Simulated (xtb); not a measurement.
xtb input:

```bash
xtb mol.xyz --gfnff --opt tight --chrg 0 --uhf 0
```
mol.xyz:
```
8

Cl     2.00086383     1.73970476     0.34416105
Si     1.16314620    -0.12960586     0.00361638
Si    -1.16297857     0.13073918    -0.01039002
Cl    -2.00103554    -1.74086565    -0.33722264
H      1.59748906    -1.03830373     1.08572686
H      1.65732656    -0.63088822    -1.29634872
H     -1.59805395     1.03162099    -1.09875066
H     -1.65618947     0.64143959     1.28625054
```

Problem. What final total energy does it print?

Solution. -0.59251 Eh (GFN-FF).
